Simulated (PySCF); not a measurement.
An unknown is described by computed data only.

Formula: C3H9NOSi2.

* Valence photoelectron: vertical ionisation energy: 8.81 eV [ΔSCF PBE0/def2-SVPD]
* Polarisability: 109.1 au [PBE0/def2-SVPD]
* Triplet: lowest triplet excitation (Tamm–Dancoff): 3.33 eV [TDA PBE0/def2-SVPD]
* 13C NMR: chemical shifts (computed TMS as zero) by class: 160.7 (1 C), 153.8 (1 C), 113.6 (1 C) ppm [GIAO PBE0/pcSseg-1]
* NMR, other nuclei: isotropic shieldings of nuclei other than C and H, by class: 79 (1 N), -94 (1 O), 428 (1 Si), 431 (1 Si) ppm [GIAO PBE0/pcSseg-1]
* Dipole: 3.66 D [PBE0/def2-SVPD]
* 1H NMR: chemical shifts (computed TMS as zero) by class: 7.76 (1 H), 6.22 (1 H), 5.34 (1 H), 4.59 (3 H), 4.30 (3 H) ppm [GIAO PBE0/pcSseg-1]
* Rotational structure: rotational constants A, B, C: 3.648, 0.982, 0.789 GHz [PBE0-D3(BJ)/def2-SVP]
* UV, first state: lowest singlet excitation: 5.16 eV (240 nm, f = 0.118) [TDDFT PBE0/def2-SVPD]

Electronic properties: PySCF, gas phase, density fitting. Levels stand in brackets. The structure is a single PBE0-D3(BJ)/def2-SVP conformer in the gas phase; no vibrational or solvent corrections. NMR values are class means; diastereotopic atoms form classes of their own.

Task: Propose a structure and show how it fits.

Result: Numbering: `[O:1]=[CH:2][NH:3]/[C:4]([SiH3:5])=[CH:6]/[SiH3:7]`. Its formula, C3H9NOSi2, gives 2 degrees of unsaturation: 0 rings and 2 π bonds in the structure found. 3 carbons fall into 3 classes; from least to most shielded: amide carbonyl carbon [C2] (160.7 ppm), vinylic carbon bearing nitrogen [C4] (153.8 ppm), alkene CH carbon [C6] (113.6 ppm). Hydrogen classes from least to most shielded: 1 H on an amide carbonyl carbon, C2 (7.76 ppm), 1 H on an amide nitrogen, N3 (6.22 ppm), 1 H on an alkene CH carbon, C6 (5.34 ppm), 3 H on an SiH3 silicon, Si5 (4.59 ppm), 3 H on an SiH3 silicon, Si7 (4.30 ppm). The other shieldings belong to: 79 ppm, amide nitrogen [N3]; -94 ppm, amide oxygen [O1]; 428 ppm, SiH3 silicon [Si5]; 431 ppm, SiH3 silicon [Si7]. The first electron is taken from the HOMO, whose largest Löwdin shares are 0.30 on the alkene CH carbon, 0.19 on the amide nitrogen, 0.18 on the vinylic carbon bearing nitrogen and 0.10 on the amide oxygen. By its constants the optimised geometry is an asymmetric top. Structure: `O=CN/C([SiH3])=C/[SiH3]`. Computed isomers that give other values at the same levels: `NC(=O)C1[SiH2]C[SiH2]1` (13C chemical shifts (computed TMS as zero) by class: 178.5 (1 C), 23.3 (1 C), -7.4 (1 C) ppm); `O=CN[SiH]1C[SiH2]C1` (13C chemical shifts (computed TMS as zero) by class: 167.5 (1 C), -1.1 (2 C) ppm). The assignments are read from this structure; whether some other isomer fits the data as well wasn't checked.

The values belong to the conformer `[O:1]=[CH:2][NH:3]/[C:4]([SiH3:5])=[CH:6]/[SiH3:7]`: O1–C2–N3–C4 0°, C2–N3–C4–Si5 -3°.

Wall-clock times with 16 atoms in the input: PBE0/pcSseg-1 NMR shielding (3 runs), 15 to 47 s each; PBE0-D3(BJ)/def2-SVP geometry optimisation, 2.9 min; TDDFT PBE0/def2-SVPD, 6.3 min. They ran on one thread of various AMD EPYC and Arm Neoverse processors. This isn't a like-for-like benchmark. The hosts were shared with other jobs, which can slow a run.
